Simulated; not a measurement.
Neutral lawrencium inside a hard spherical wall (all orbitals vanish at R), configuration held at [Rn] 5f14 7s2 7p1 and not refilled when levels cross. All-electron calculation, scalar-relativistic Kohn-Sham, PBEsol, spin-unpolarised, spherical densities, finite nucleus; Fermi nuclear charge, rms radius 5.95 fm (estimated from 0.836 A^(1/3) + 0.57 fm). Program: a radial shooting solver on a logarithmic mesh with Libxc functionals. Eigenvalues in eV, with the zero of energy where the potential of the charges vanishes at infinity; a dash marks a level that is unbound or too diffuse for the functional's potential to be trusted. A positive occupied level is held by the wall or, in an anion where self-interaction has pushed it up, behind a barrier. The pressure on the wall is -dE/dV.

R (bohr) = free: E (hartree) -37483.4417; kinetic (hartree) 46587.241; e(6p) -32.467; e(5f) -14.397; e(7s) -6.578; e(6d, empty) -3.015; e(7p) -1.905; e(6f, empty) -; pressure (GPa) 0
R (bohr) = 10: E (hartree) -37483.4357; kinetic (hartree) 46587.275; e(6p) -32.145; e(5f) -14.073; e(7s) -6.328; e(6d, empty) -2.734; e(7p) -1.574; e(6f, empty) 3.930; pressure (GPa) 0.100
R (bohr) = 8: E (hartree) -37483.4149; kinetic (hartree) 46587.383; e(6p) -31.552; e(5f) -13.471; e(7s) -5.884; e(6d, empty) -2.218; e(7p) -0.806; e(6f, empty) 6.190; pressure (GPa) 0.778
R (bohr) = 5: E (hartree) -37483.0539; kinetic (hartree) 46588.963; e(6p) -27.565; e(5f) -9.316; e(7s) -1.596; e(6d, empty) 1.819; e(7p) 6.932; e(6f, empty) 17.756; pressure (GPa) 36.6
R (bohr) = 3.5: E (hartree) -37481.3038; kinetic (hartree) 46595.807; e(6p) -19.861; e(5f) -0.715; e(7s) 13.918; e(6d, empty) 12.285; e(7p) 32.080; e(6f, empty) 41.211; pressure (GPa) 540
R (bohr) = 2.5: E (hartree) -37473.3776; kinetic (hartree) 46626.116; e(6p) 1.548; e(5f) 21.841; e(7s) 70.219; e(6d, empty) 43.763; e(7p) 109.47; e(6f, empty) 96.672; pressure (GPa) 6870
R (bohr) = 1.5: E (hartree) -37386.9055; kinetic (hartree) 46921.658; e(6p) 173.43; e(5f) 143.43; e(7s) 477.84; e(6d, empty) 271.84; e(7p) 589.52; e(6f, empty) 390.39; pressure (GPa) 286000

Timing: 7 timed runs behind this took 0.16 to 0.19 s of wall time each (median 0.18 s), on one thread (processor not recorded).
